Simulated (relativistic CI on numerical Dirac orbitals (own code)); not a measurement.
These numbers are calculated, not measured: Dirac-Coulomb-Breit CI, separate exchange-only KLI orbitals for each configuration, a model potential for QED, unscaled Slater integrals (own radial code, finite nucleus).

Configurations in the expansion (outside the closed core [Kr] 4d10): 4f14.5s2.5p2, 4f14.5s2.5p.5d, 4f14.5s.5p3, 4f14.5s2.5d2, 4f14.5p4, 4f14.5s2.5p.5f, 4f14.5s.5p2.5d, 4f14.5s2.5p.5g, 4f14.5s2.5f2, 4f14.5s.5p2.5f, 4f14.5p2.5d2, 4f12.5s2.5p4, 4f14.5s2.5d.5f, 4f14.5s.5p2.5g, 4f14.5s2.5p.6s, 4f14.5s2.5g2, 4f13.5s2.5p3, 4f14.5s.5p.5d2, 4f14.5p3.5d, 4f14.5s2.5d.6s, 4f13.5s.5p4, 4f14.5p2.5f2, 4f14.5s2.5d.5g, 4f14.5s2.5p.6p, 4f14.5s.5p.5d.5f, 4f14.5p3.5f, 4f14.5s2.5f.6s, 4f14.5s2.5f.5g, 4f14.5p2.5g2, 4f14.5s.5p.5d.6s, 4f13.5s2.5p.5d2, 4f14.5s2.5p.6d, 4f14.5p3.6s, 4f14.5s.5p2.6s, 4f13.5s.5p3.5d, 4f14.5s2.6s2. Levels of other configurations are missing.

At this charge energies of transitions that change n are usually good to better than 1 %, and those within a shell (Δn = 0) to a few per cent.

Outline of the computed level scheme of Ts LIV. Lowest level of each configuration: 4f14.5s2.5p2 3P_0 at 0.000 eV; 4f14.5s.5p3 3P°_2 at 487.559 eV; 4f14.5s2.5p.5d 3F°_2 at 550.551 eV; 4f14.5s.5p2.5d 3D_1 at 675.358 eV; 4f14.5s2.5p.5f 3G_3 at 843.624 eV; 4f13.5s2.5p3 3G_5 at 887.304 eV; 4f14.5s.5p2.5f 3F°_2 at 969.843 eV; 4f14.5p4 3P_2 at 991.901 eV; 4f14.5s2.5p.6s 3P°_0 at 994.707 eV.

Some strong electric-dipole decays among the lowest 45 levels: 4f14.5s2.5p.5d 3D°_1 → 4f14.5s2.5p2 3P_0 (1.6e+13 s⁻¹); 4f14.5s2.5p.6s 3P°_0 → 4f14.5s2.5p2 3P_1 (1.4e+13 s⁻¹); 4f14.5s2.5p.5d 3P°_0 → 4f14.5s2.5p2 3P_1 (1.1e+13 s⁻¹); 4f14.5s2.5p.5d 3F°_3 → 4f14.5s2.5p2 1D_2 (1.1e+13 s⁻¹); 4f14.5s2.5p.5d 3P°_1 → 4f14.5s2.5p2 3P_1 (1.0e+13 s⁻¹); 4f14.5s.5p3 1D°_2 → 4f14.5s2.5p2 1D_2 (9.6e+12 s⁻¹); 4f14.5s.5p3 3S°_1 → 4f14.5s2.5p2 3P_1 (8.5e+12 s⁻¹); 4f14.5s2.5p.5d 3D°_2 → 4f14.5s2.5p2 1D_2 (7.7e+12 s⁻¹).

LS names give the leading component of a level, which can be under half, so a name can repeat, a term be missing and a line seem to break the LS rules.

Time and hardware: the run behind this took 5.7 s of wall time on one thread (processor not recorded).
